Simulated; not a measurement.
Program: an electronic-structure code. Geometries: PBE0-D4/def2-TZVP. ΔE: electronic, gas phase. CCSD(T)/CBS adds triple-zeta CCSD(T) − MP2 to the extrapolated MP2 energy (def2 sets, frozen cores). Functionals use def2-TZVPP. For Ge outer-core shells are correlated without core-valence functions, which leaves a few kJ/mol of doubt a bond. Scalar relativity is left out up to krypton. One conformer a species, not always the lowest.

`BNC(C)O` + `C[O][Ge][OH]` → `C[O][Ge][O]C` + `BNCO`  (substitution at a C–C bond)

CCSD(T)/CBS gives +0.80 eV.

**Question.** Another level gave +0.77 eV. Which?
A. CCSD(T)/def2-TZVPP
B. PBE/def2-TZVPP
C. HF/def2-TZVPP
D. MP2/def2-TZVPP

**Answer.** A. CCSD(T)/def2-TZVPP 0.77, MP2/def2-TZVPP 0.82, HF/def2-TZVPP 0.66, PBE 0.71 eV.

Largest T1 diagnostic among the species: 0.015.

In def2-TZVPP, CCSD(T) changes the Hartree–Fock value by +0.11 eV (the triples alone add +0.01 eV) and MP2 changes it by +0.16 eV. From PBE to PBE0 (25 % exact exchange), in def2-TZVPP and without D4, ΔE moves by +0.03 eV.

CCSD(T)/CBS has its own doubt, a few kJ/mol and more with outer-core shells, so smaller differences from it don't rank the levels.

Wall-clock times of runs on species here (8 to 13 atoms): PBE0-D4/def2-TZVPP single point (4 runs), 2.2 to 3.2 s each; PBE0-D4/def2-TZVP vibrational analysis (2 runs), 1.9 to 2 min each. They ran on 2 to 4 threads of various AMD EPYC and Arm Neoverse processors (where recorded). Some hosts were shared, so the times are rough. The program was a development build.
